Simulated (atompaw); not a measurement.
**How hard is this Os (Z = 76) PAW (atompaw) potential?**

Os (Z = 76), PAW, made with atompaw 4.2.0.5 (PBE, scalar-relativistic). Core [Kr] 4d10 4f14, reference 5s2 5p6 5d6 6s0 6p0 (charge +2). Waves: 5s (bound): rc 1.50 bohr; 6s (bound, empty): rc 1.30 bohr; 5p (bound): rc 1.75 bohr; 6p (bound, empty): rc 2.10 bohr; 5d (bound): rc 2.10 bohr; 5d channel at -1.3 Ry: rc 2.10 bohr. Local part: bessel scheme, radius 1.75 bohr. Core correction: smooth core density matched at 1.05 bohr. Augmentation charge: besselshape compensation charge, radius 1.50 bohr; PAW radius 2.10 bohr; waves and projectors: custom polynom vanderbiltortho.

The pseudo-atom Hamiltonian at the reference potential is diagonalised in spherical Bessel functions j_l(qr) that vanish at 20 bohr, with q² up to the cutoff. All-electron valence levels (Ry): 5s -7.9898, 6s -1.5285, 5p -5.0001, 6p -1.0102, 5d -1.6849.

Task: How do the lowest levels (Ry) of each channel move with the cutoff, and are there ghosts?

Result:

```tsv
cutoff (Ry)	s #1	s #2	s #3	p #1	p #2	d #1	d #2	f #1	f #2	Σ f·Δε (mRy)
8	-7.4641	-1.4125	-0.5285	-3.1354	-0.8967	-1.2897	-0.4369	-0.3092	-0.1756	14611.1
12	-7.8749	-1.5031	-0.5543	-4.5408	-0.9990	-1.5845	-0.4809	-0.3104	-0.1764	3587.9
18	-7.9842	-1.5270	-0.5617	-4.9687	-1.0097	-1.6806	-0.4939	-0.3107	-0.1767	225.2
25	-7.9890	-1.5277	-0.5621	-4.9981	-1.0099	-1.6835	-0.4944	-0.3107	-0.1767	22.2
35	-7.9894	-1.5282	-0.5622	-4.9990	-1.0101	-1.6845	-0.4945	-0.3107	-0.1767	9.5
45	-7.9898	-1.5285	-0.5622	-5.0000	-1.0101	-1.6848	-0.4945	-0.3107	-0.1767	1.5
55	-7.9898	-1.5285	-0.5622	-5.0000	-1.0102	-1.6848	-0.4945	-0.3107	-0.1767	0.9
70	-7.9898	-1.5285	-0.5622	-5.0001	-1.0102	-1.6848	-0.4945	-0.3107	-0.1767	0.3
400	-7.9898	-1.5285	-0.5622	-5.0001	-1.0102	-1.6849	-0.4945	-0.3107	-0.1767	0.0
```

Result: no extra level below or beside the all-electron valence levels (s, p, d, f tested); 10 mRy is reached at 35 Ry and 1 mRy at 55 Ry.

Cost: the atompaw run behind this took 14 s (wall time) on one thread (processor not recorded).
